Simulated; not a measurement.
Consider the formal loss of a carbene: `CC(C)[O][Zn][Cl]` → `CC[O][Zn][Cl]` + `[CH2]` (triplet).

Calculated with an electronic-structure code (gas phase, PBE0-D4/def2-TZVP geometries, no zero-point term in ΔE). CCSD(T)/CBS adds triple-zeta CCSD(T) − MP2 to the extrapolated MP2 energy (def2 sets, frozen cores). This one scheme is used for every species. DFT in def2-TZVPP. B3LYP here is the variant with VWN-RPA as its local correlation; programs differ in this. HSE06 is defined as in plane-wave codes. Triplets are unrestricted, without spin–orbit coupling. Scalar relativity is left out up to krypton. Each species was taken in one conformer, which may not be the lowest.

```
             level  ΔE (kcal/mol)  difference from CCSD(T)/CBS
            PBE-D4          110.5                          1.1
         revPBE-D4          107.7                         -1.7
           BLYP-D4          107.0                         -2.4
         r2SCAN-D4          104.3                         -5.1
            B97M-V          109.9                          0.5
           PBE0-D4          108.4                         -1.0
          B3LYP-D4          106.9                         -2.5
        r2SCANh-D4          103.8                         -5.6
          HSE06-D4          108.4                         -1.0
          BHLYP-D4          104.1                         -5.3
      CAM-B3LYP-D4          108.0                         -1.4
           ωB97X-V          111.5                          2.1
           ωB97M-V          109.9                          0.5
          PBE-QIDH          108.0                         -1.4
               PBE          108.3                         -1.1
              BLYP          102.1                         -7.3
            r2SCAN          103.7                         -5.7
              PBE0          106.5                         -2.9
             B3LYP          103.3                         -6.1
           r2SCANh          103.1                         -6.3
           r2SCAN0          102.4                         -7.0
             HSE06          106.6                         -2.8
             BHLYP          101.5                         -7.9
         CAM-B3LYP          106.1                         -3.3
           LC-ωPBE          105.5                         -3.9
RPA@PBE/def2-TZVPP          104.9                         -4.5
       HF/def2-SVP           74.0                        -35.4
      MP2/def2-SVP          108.6                         -0.8
     CCSD/def2-SVP          103.8                         -5.6
  CCSD(T)/def2-SVP          106.3                         -3.1
     HF/def2-TZVPP           71.8                        -37.6
    MP2/def2-TZVPP          109.8                          0.4
SCS-MP2/def2-TZVPP          109.2                         -0.2
   CCSD/def2-TZVPP          103.6                         -5.8
CCSD(T)/def2-TZVPP          106.7                         -2.7
     HF/def2-QZVPP           71.6                        -37.8
    MP2/def2-QZVPP          111.3                          1.9
SCS-MP2/def2-QZVPP          111.0                          1.6
     MP2/CBS(def2)          112.4                          3.0
    CCSD/CBS(def2)          106.2                         -3.2
       CCSD(T)/CBS          109.4                            0
```

Largest T1 diagnostic among the species: 0.015.

Leaving LDA and LC-ωPBE aside and taking each functional with its dispersion term where it has one, the values, not all of them listed here, spread over 8.4 kcal/mol, from r2SCAN0-D4 to ωB97X-V. LDA lies +19.8 kcal/mol from PBE without D4. From r2SCAN to r2SCAN0 (25 % exact exchange), in def2-TZVPP and without D4, ΔE moves by −1.3 kcal/mol. In def2-TZVPP, CCSD(T) changes the Hartree–Fock value by +35.0 kcal/mol (the triples alone add +3.2 kcal/mol) and MP2 by +38.0 kcal/mol.

Wall-clock times of runs on species here (3 to 13 atoms): CCSD(T)/def2-SVP single point, 0.46 s on 2 threads; PBE-D4/def2-TZVPP single point (3 runs), 0.5 to 8.5 s each on 2 to 4 threads, plus one NVIDIA H100 GPU for one of the runs; BHLYP-D4/def2-TZVPP single point (3 runs), 0.41 to 9.6 s each on 2 to 4 threads, plus one NVIDIA H100 GPU for one of the runs; B3LYP-D4/def2-TZVPP single point (3 runs), 0.66 to 11 s each on 2 to 4 threads, plus one NVIDIA H100 GPU for one of the runs; B97M-V/def2-TZVPP single point (3 runs), 1.1 to 14 s each on 2 to 4 threads, plus one NVIDIA H100 GPU for one of the runs; PBE0-D4/def2-TZVP vibrational analysis (3 runs), 1.9 s to 5.4 min each on 2 to 4 threads, plus one NVIDIA H100 GPU for one of the runs. They ran on AMD EPYC 7R13 or Arm Neoverse V1. The hosts and some GPUs were shared with other jobs. The program was a development build.
